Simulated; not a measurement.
The cluster Cr2C2. Charge 0, multiplicity 1. Geometry PBE-D4/def2-SVP.

Cartesian coordinates in Å:
```
Cr -0.425 -0.303 1.129
Cr -0.221 -1.186 -0.303
C 0.766 0.826 0.081
C -0.120 0.664 -0.906
```

The 6-31G sets use Cartesian d functions. The restricted singlet is unstable towards broken spin symmetry in Hartree–Fock (as tested in another run); at HF/STO-3G, HF/6-31G this wasn't settled. At PBE-D4/def2-TZVP the restricted singlet is unstable: a solution with broken spin symmetry lies lower. The restricted singlet is unstable towards broken spin symmetry at other levels; at PBE-D4/def2-TZVPD, r2SCAN-D4/def2-TZVPD this wasn't settled. The geometry of the singlet was relaxed on an unsound state (restricted singlet, unstable towards broken spin symmetry at other levels and untested here). At PBE0-D4/def2-TZVP a triplet of charge 0 lies 1.61 eV below the restricted singlet, each at its own geometry. That triplet is doubtful there (⟨S²⟩ 3.61, where a pure state has 2.00). The structure comes from a short search, and lower isomers may exist.

Estimate the orbital energies around the gap (eV) with HF/STO-3G, HF/6-31G, PBE-D4/def2-TZVP, PBE-D4/def2-TZVPD, r2SCAN-D4/def2-TZVPD.


```
orbital  HF/STO-3G  HF/6-31G  PBE-D4/def2-TZVP  PBE-D4/def2-TZVPD  r2SCAN-D4/def2-TZVPD
HOMO−13     -62.33    -62.05            -47.11             -47.19                -48.86
HOMO−12     -61.50    -61.16            -46.43             -46.52                -48.14
HOMO−11     -61.24    -60.85            -46.27             -46.35                -47.99
HOMO−10     -59.56    -59.29            -44.85             -44.93                -46.53
 HOMO−9     -24.78    -27.67            -18.07             -18.15                -19.05
 HOMO−8     -12.58    -15.67             -9.29              -9.38                 -9.85
 HOMO−7      -9.66    -13.22             -8.35              -8.43                 -8.59
 HOMO−6      -8.87    -13.20             -7.53              -7.61                 -7.78
 HOMO−5      -8.24    -12.39             -7.34              -7.41                 -7.60
 HOMO−4      -7.58    -11.54             -6.61              -6.68                 -6.80
 HOMO−3      -6.55    -10.46             -6.10              -6.17                 -6.31
 HOMO−2      -6.35    -10.06             -5.70              -5.78                 -5.86
 HOMO−1      -5.26     -9.85             -4.66              -4.75                 -4.86
   HOMO      -5.15     -7.55             -4.63              -4.71                 -4.83
   LUMO       5.20      0.29             -3.59              -3.66                 -3.44
 LUMO+1       6.21      0.54             -3.31              -3.39                 -3.19
 LUMO+2       8.82      1.35             -3.09              -3.17                 -3.08
 LUMO+3       9.16      1.82             -2.75              -2.80                 -2.55
 LUMO+4       9.21      2.20             -2.20              -2.28                 -2.13
 LUMO+5       9.98      2.50             -1.84              -1.93                 -1.80
```

Run times: 5 timed runs behind this (inputs of 4 atoms) needed 0.3 to 1.4 s of wall time each (median 0.75 s), on 4 threads of AMD EPYC 9R45. Among them: PBE-D4/def2-TZVP single point, 0.65 s; PBE-D4/def2-TZVPD single point, 0.8 s; r2SCAN-D4/def2-TZVPD single point, 1.4 s. Launch command: `dft run in.yaml --threads 4 --pin off --events-out ev --progress --plain --max-ram 3916MiB`. The times give a sense of scale, and aren't a controlled comparison. The hosts were shared with other jobs. The program was a development build.
